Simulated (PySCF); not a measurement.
H4O4Si, charge +1, doublet, at a GFN2-xTB geometry (a state made from the parent by changing its charge; the spin is typed, not shown lowest); B3LYP/6-31G, SS(V)PE(acetonitrile) (PySCF).

PySCF was given this input:
```python
from pyscf import gto, scf, dft, solvent

mol = gto.M(
    atom='''
O     0.80264486    1.18826879   -0.74504282
Si    0.00220980    0.00035618    0.00009917
O    -1.10858913    0.61273558    1.00011716
O    -0.76874685   -0.91533120   -1.08436441
O     1.06650947   -0.88699192    0.82892290
H     1.07950858    2.05032632   -0.42348323
H    -1.49405727    0.24804540    1.80128560
H    -1.17763548   -0.67867824   -1.92118037
H     1.62670023   -1.61413006    0.54492693
''',
    basis='6-31g',
    charge=1,
    spin=1,
    verbose=4,
)

mf = dft.UKS(mol)
mf.xc = 'b3lyp'
mf = mf.PCM()
mf.with_solvent.method = 'SS(V)PE'
mf.with_solvent.eps = 35.688
mf.kernel()
```

The log (banner, timings and long lists left out):

```
PySCF version 2.14.0

[INPUT] verbose = 4
[INPUT] num. atoms = 9
[INPUT] num. electrons = 49
[INPUT] charge = 1
[INPUT] spin (= nelec alpha-beta = 2S) = 1
[INPUT] symmetry False subgroup None
[INPUT] Mole.unit = angstrom
[INPUT] Symbol           X                Y                Z      unit          X                Y                Z       unit  Magmom
[...]
nuclear repulsion = 270.654939426655
number of shells = 35
number of NR pGTOs = 150
number of NR cGTOs = 57
basis = 6-31g
ecp = {}

******** <class 'pyscf.solvent._attach_solvent.PCMUKS'> ********
method = PCMUKS
initial guess = minao
damping factor = 0
level_shift factor = 0
DIIS = <class 'pyscf.scf.diis.CDIIS'>
diis_start_cycle = 1
diis_space = 8
diis_damp = 0
SCF conv_tol = 1e-09
SCF conv_tol_grad = None
SCF max_cycles = 50
direct_scf = True
direct_scf_tol = 1e-13
number electrons alpha = 25  beta = 24
XC library pyscf.dft.libxc version 7.1.2
    S. Lehtola, C. Steigemann, M. J. T. Oliveira, and M. A. L. Marques,  SoftwareX 7, 1–5 (2018)
XC functionals = b3lyp
    P. J. Stephens, F. J. Devlin, C. F. Chabalowski, and M. J. Frisch,  J. Phys. Chem. 98, 11623 (1994)
radial grids:
    Treutler-Ahlrichs [JCP 102, 346 (1995); DOI:10.1063/1.469408] (M4) radial grids

becke partition: Becke, JCP 88, 2547 (1988); DOI:10.1063/1.454033
pruning grids: <function nwchem_prune>
grids dens level: 3
symmetrized grids: False
atomic radii adjust function: <function treutler_atomic_radii_adjust>
small_rho_cutoff = 0
******** <class 'pyscf.solvent.pcm.PCM'> (In testing) ********

WARN: PCM is an experimental feature. It is still in testing.
Features and APIs may be changed in the future.

lebedev_order = 29 (302 grids per sphere)
eps = 35.688
frozen = False
Set gradient conv threshold to 3.16228e-05
tot grids = 114744
PCM E_diel = -0.00038182060241172
Solvent Energy = -0.00038182060241172
init E= -593.566761815705

PCM E_diel = -0.111897578973349
Solvent Energy = -0.111897578973349
cycle= 1 E= -592.289720775348  delta_E= 1.28  |g|= 0.714  |ddm|= 2.05
PCM E_diel = -0.112100622920037
Solvent Energy = -0.112100622920037
cycle= 2 E= -592.010271673899  delta_E= 0.279  |g|=  1.1  |ddm|= 1.45
PCM E_diel = -0.11140862409673
Solvent Energy = -0.11140862409673
cycle= 3 E= -592.414296210454  delta_E= -0.404  |g|= 0.428  |ddm|= 1.15
PCM E_diel = -0.10333842195296
Solvent Energy = -0.10333842195296
cycle= 4 E= -592.490235096811  delta_E= -0.0759  |g|= 0.0464  |ddm|= 0.471
PCM E_diel = -0.103171553550837
Solvent Energy = -0.103171553550837
cycle= 5 E= -592.491036382731  delta_E= -0.000801  |g|= 0.021  |ddm|= 0.0375
PCM E_diel = -0.103178414550843
Solvent Energy = -0.103178414550843
cycle= 6 E= -592.491224202532  delta_E= -0.000188  |g|= 0.0129  |ddm|= 0.0226
PCM E_diel = -0.103151098953897
Solvent Energy = -0.103151098953897
cycle= 7 E= -592.491288766009  delta_E= -6.46e-05  |g|= 0.0105  |ddm|= 0.0168
PCM E_diel = -0.103123894175539
Solvent Energy = -0.103123894175539
cycle= 8 E= -592.491349892498  delta_E= -6.11e-05  |g|= 0.00614  |ddm|= 0.0161
PCM E_diel = -0.103090620273315
Solvent Energy = -0.103090620273315
cycle= 9 E= -592.491391991261  delta_E= -4.21e-05  |g|= 0.00481  |ddm|= 0.0246
PCM E_diel = -0.103081606396538
Solvent Energy = -0.103081606396538
cycle= 10 E= -592.491404895235  delta_E= -1.29e-05  |g|= 0.00377  |ddm|= 0.00921
PCM E_diel = -0.103063381838503
Solvent Energy = -0.103063381838503
cycle= 11 E= -592.491423502027  delta_E= -1.86e-05  |g|= 0.00147  |ddm|= 0.0212
PCM E_diel = -0.103058804073981
Solvent Energy = -0.103058804073981
cycle= 12 E= -592.49142759554  delta_E= -4.09e-06  |g|= 0.000548  |ddm|= 0.0121
PCM E_diel = -0.103057193104553
Solvent Energy = -0.103057193104553
cycle= 13 E= -592.491427890287  delta_E= -2.95e-07  |g|= 9.71e-05  |ddm|= 0.00406
PCM E_diel = -0.103057718138085
Solvent Energy = -0.103057718138085
cycle= 14 E= -592.491427896933  delta_E= -6.65e-09  |g|= 3.69e-05  |ddm|= 0.000618
PCM E_diel = -0.103057579064467
Solvent Energy = -0.103057579064467
cycle= 15 E= -592.491427897883  delta_E= -9.49e-10  |g|= 7.07e-06  |ddm|= 0.000184
PCM E_diel = -0.103057667676232
Solvent Energy = -0.103057667676232
Extra cycle  E= -592.49142789777  delta_E= 1.13e-10  |g|= 1.89e-05  |ddm|= 2.5e-05
converged SCF energy = -592.49142789777  <S^2> = 0.755338  2S+1 = 2.0053309
```
